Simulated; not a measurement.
Fractional charge and spin in the 6p shell of nobelium: the spin-up occupation runs from 2 to 3 and the spin-down occupation from 2 to 3; the fullest corner is No+, [Hg] 5f14 7s(up 0.5, down 0.5) 6p(up 3, down 3). Calculated with a radial shooting solver on a logarithmic mesh with Libxc functionals: scalar-relativistic Kohn-Sham, BLYP, spin-polarised, spherical densities, finite nucleus; Fermi nuclear charge, rms radius of each element as measured or else 0.836 A^(1/3) + 0.57 fm. Energy (eV) minus the two flat planes that join the four corners (they meet along the diagonal where the two added fractions sum to one electron); zero is where a piecewise linear energy would lie.

down \ up,2,2.25,2.5,2.75,3
2,0.000,-1.192,-1.583,-1.182,0.000
2.25,-1.192,-1.538,-1.094,0.129,-1.113
2.5,-1.583,-1.094,0.172,-1.028,-1.474
2.75,-1.182,0.129,-1.028,-1.432,-1.098
3,0.000,-1.113,-1.474,-1.098,0.000

Corners above the fullest one (they belong to No2+ and the next ion): (up 3, down 2) 38.260 eV, (up 2, down 3) 38.260 eV, (up 2, down 2) 89.449 eV. With half an added electron in each spin the energy lies 0.172 eV from the planes, and with half an added electron in spin up alone -1.583 eV. The planes are only a guide here: the flat-plane condition holds for ground states with one frontier orbital, while this shell lies below other occupied shells, so the corners above the fullest one are inner-hole states and not the ground states of those ions.

Cost: 15 timed runs behind this took 0.35 to 0.37 s of wall time each (median 0.36 s), on one thread (processor not recorded).
